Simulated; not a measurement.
Neutral oganesson, 118 electrons, occupied as [Rn] 5f14 6d10 7s2 7p6 (a chosen configuration; the ground configuration is not known).

All-electron calculation, scalar-relativistic Kohn-Sham, PBE, spin-unpolarised, spherical densities, point nucleus. Program: a radial shooting solver on a logarithmic mesh with Libxc functionals.

Energy parts (eV):
total: -1482830.78
kinetic: 2154866.09
electron-nucleus: -4129890.86
Hartree: 512916.57
exchange-correlation: -20722.58

Orbitals (lengths in bohr, moments of r in powers of bohr; r(max) is where P^2 peaks; r(90%) holds 90 % of the orbital's charge):
orbital  occ.  eigenvalue (eV)  r(90%)      <r^4>    r(max)       <r>
1s          2        -226065.4  0.0168  4.150e-08  0.004349  0.008641
2s          2        -47420.77  0.0583  4.842e-06   0.03019   0.03654
2p          6        -33519.80  0.0640  7.056e-06   0.02961   0.03877
3s          2        -12869.68   0.143  0.0001772   0.08896   0.09658
3p          6        -9202.252   0.164  0.0003036    0.1006    0.1093
3d         10        -7335.944   0.157  0.0002507   0.08396    0.1015
4s          2        -3790.921   0.295   0.003300    0.1982    0.2063
4p          6        -2612.940   0.344   0.006027    0.2291    0.2386
4d         10        -1904.936   0.363   0.007378    0.2325    0.2470
4f         14        -1278.036   0.353   0.006480    0.1950    0.2331
5s          2        -1050.638   0.567    0.04582    0.3930    0.4035
5p          6        -654.7420   0.675    0.09188    0.4620    0.4782
5d         10        -391.2310   0.768     0.1518    0.5064    0.5354
5f         14        -154.4991   0.909     0.2943    0.5456    0.6114
6s          2        -226.4511    1.11     0.6826    0.7604    0.7954
6p          6        -111.7274    1.41      1.758    0.9354     1.001
6d         10         -35.9508    1.89      5.618     1.148     1.301
7s          2         -28.6261    2.52      17.86     1.598     1.771
7p          6          -7.0893    4.00      112.3     2.267     2.701

The highest occupied level is 7p at -7.089 eV. Summed over all electrons, <r^2> = 97.66 bohr^2, which gives a Langevin (diamagnetic) susceptibility term of -77.3 x 10^-6 cm^3/mol. The density falls to 0.001 e/bohr^3 at r = 4.78 bohr.

Run time: the calculation behind this took 0.29 s of wall time on one thread (processor not recorded).
